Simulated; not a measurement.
All-electron atom: Pu in [Rn] 5f6.25 7s1.75 (fractional occupations, a model configuration).

All-electron calculation, non-relativistic Kohn-Sham, exchange-only r2SCAN, spin-unpolarised, spherical densities, point nucleus; meta-GGA in the generalised Kohn-Sham scheme; relativity is left out, which matters for an element this heavy. Program: a radial shooting solver on a logarithmic mesh with Libxc functionals.

Energy parts (eV):
| part | energy |
|---|---|
| total | -734910.06 |
| kinetic | 734910.06 |
| electron-nucleus | -1744045.81 |
| Hartree | 286350.07 |
| exchange | -12124.38 |

Orbitals (lengths in bohr, moments of r in powers of bohr; <r^-3> diverges for s and p1/2; r(90%) holds 90 % of the orbital's charge):
| orbital | occ. | eigenvalue (eV) | <1/r> | <r^4> | r(90%) | <r^-3> |
|---|---|---|---|---|---|---|
| 1s | 2 | -105145.3 | 93.43 | 3.009e-07 | 0.0286 | - |
| 2s | 2 | -18343.14 | 22.19 | 0.00004692 | 0.103 | - |
| 2p | 6 | -17752.72 | 22.22 | 0.00002907 | 0.0914 | 30090 |
| 3s | 2 | -4660.479 | 8.763 | 0.001498 | 0.243 | - |
| 3p | 6 | -4371.120 | 8.720 | 0.001298 | 0.235 | 6856 |
| 3d | 10 | -3831.252 | 8.665 | 0.0008261 | 0.211 | 1247 |
| 4s | 2 | -1191.101 | 3.991 | 0.02834 | 0.504 | - |
| 4p | 6 | -1055.615 | 3.910 | 0.02908 | 0.509 | 1791 |
| 4d | 10 | -803.2745 | 3.757 | 0.03003 | 0.515 | 299.7 |
| 4f | 14 | -454.2554 | 3.524 | 0.02996 | 0.515 | 77.79 |
| 5s | 2 | -257.3384 | 1.849 | 0.4977 | 1.03 | - |
| 5p | 6 | -204.0191 | 1.760 | 0.6011 | 1.08 | 425.2 |
| 5d | 10 | -110.5710 | 1.561 | 0.9872 | 1.22 | 59.79 |
| 6s | 2 | -34.2830 | 0.7642 | 14.36 | 2.39 | - |
| 6p | 6 | -19.9795 | 0.6719 | 25.11 | 2.74 | 60.79 |
| 5f | 6.25 | -5.6438 | 1.055 | 9.725 | 2.06 | 7.637 |
| 7s | 1.75 | -2.4704 | 0.2287 | 1585 | 7.81 | - |
| 6d | 0 | -1.2136 | 0.3800 | 569.7 | 5.98 | 2.999 |
| 7p | 0 | -0.6842 | 0.1867 | 3396 | 9.43 | 3.081 |

The highest occupied level is 7s at -2.470 eV. The electron density at the nucleus is 5.999e+05 e/bohr^3. Summed over all electrons, <r^2> = 117.1 bohr^2, which gives a Langevin (diamagnetic) susceptibility term of -92.7 x 10^-6 cm^3/mol. Virial ratio -V/T = 2.00000. The density falls to 0.001 e/bohr^3 at r = 5.45 bohr.

Run time: the calculation behind this took 0.2 s (wall time) on one thread (processor not recorded).
